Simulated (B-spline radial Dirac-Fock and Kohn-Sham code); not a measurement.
Compton profile of No⁴²⁺

System: the No⁴²⁺ ion, configuration 1s2 2s2 2p6 3s2 3p6 3d10 4s2 4p6 4d10 4f14.

Input file task.json (cfg lists n, l and occupation; rrms is the nuclear radius in fm):

```json
{"items": [{
  "Z": 102,
  "q": 42,
  "cfg": [[1, 0, 2], [2, 0, 2], [2, 1, 6], [3, 0, 2], [3, 1, 6], [3, 2, 10], [4, 0, 2], [4, 1, 6], [4, 2, 10], [4, 3, 14]],
  "A": 259,
  "rrms": 5.8989,
  "do": ["scatter"],
  "s": [0.0, 0.05, 0.1, 0.15, 0.2, 0.25, 0.3, 0.35, 0.4, 0.45, 0.5, 0.6, 0.7, 0.8, 0.9, 1.0, 1.1, 1.2, 1.4, 1.6, 1.8, 2.0, 2.5, 3.0, 3.5, 4.0, 5.0, 6.0],
  "pz": [0, 0.1, 0.2, 0.3, 0.4, 0.5, 0.6, 0.8, 1.0, 1.2, 1.4, 1.6, 1.8, 2.0, 2.5, 3.0, 4.0, 5.0, 7.0, 10.0, 15.0, 20.0, 30.0, 40.0, 60.0, 100.0],
  "hv_scatter": [2000, 5000, 10000, 20000, 30000, 50000, 500000, 1000000]
}]}
```

Command: `python xray_run.py task.json out`

Method: the impulse approximation on relativistic Hartree-Fock (Dirac-Fock) wave functions, averaged over the configuration. Computed with a B-spline atomic structure program. pz is in atomic units of momentum; subshell profiles are per electron, for a selection of subshells; open shells are spread over both j values by their weights.

| pz | J total | J 3s1/2 | J 4p3/2 | J 4d5/2 | J 4f7/2 |
| --- | --- | --- | --- | --- | --- |
| 0 | 2.228 | 0.0497 | 0.0661 | 0.0497 | 0.0377 |
| 0.8 | 2.221 | 0.0493 | 0.0661 | 0.0497 | 0.0377 |
| 1 | 2.217 | 0.0491 | 0.0661 | 0.0497 | 0.0377 |
| 1.2 | 2.212 | 0.0489 | 0.0660 | 0.0497 | 0.0377 |
| 1.4 | 2.206 | 0.0486 | 0.0659 | 0.0497 | 0.0377 |
| 1.6 | 2.200 | 0.0482 | 0.0657 | 0.0497 | 0.0377 |
| 1.8 | 2.192 | 0.0478 | 0.0655 | 0.0497 | 0.0377 |
| 2 | 2.184 | 0.0474 | 0.0652 | 0.0496 | 0.0377 |
| 2.5 | 2.158 | 0.0461 | 0.0640 | 0.0496 | 0.0377 |
| 3 | 2.125 | 0.0446 | 0.0621 | 0.0494 | 0.0377 |
| 4 | 2.038 | 0.0410 | 0.0558 | 0.0485 | 0.0376 |
| 5 | 1.923 | 0.0368 | 0.0465 | 0.0463 | 0.0373 |
| 7 | 1.624 | 0.0277 | 0.0257 | 0.0370 | 0.0352 |
| 10 | 1.142 | 0.0157 | 0.00802 | 0.0180 | 0.0269 |
| 15 | 0.6113 | 0.00550 | 0.00537 | 0.00339 | 0.0113 |
| 20 | 0.3574 | 0.00381 | 0.00307 | 0.00235 | 0.00377 |
| 30 | 0.1484 | 0.00300 | 0.000454 | 0.00139 | 0.000390 |
| 40 | 0.07334 | 0.00119 | 0.000377 | 0.000453 | 4.84e-05 |
| 60 | 0.02478 | 0.000145 | 0.000164 | 4.25e-05 | 1.48e-06 |
| 100 | 0.006270 | 9.82e-05 | 1.55e-05 | < 1e-6 | < 1e-6 |

J(0) = 2.228. The 4f7/2 subshell gives the largest part, 14 %.

Mean momentum ⟨p⟩ by subshell (a.u.): 1s1/2 138, 2s1/2 49.0, 2p1/2 62.9, 2p3/2 46.8, 3s1/2 23.7, 3p1/2 28.2, 3p3/2 23.4, 3d3/2 28.1, 3d5/2 26.8, 4s1/2 13.0, 4p1/2 14.6, 4p3/2 12.8, 4d3/2 14.5, 4d5/2 14.0, 4f5/2 15.6, 4f7/2 15.3.
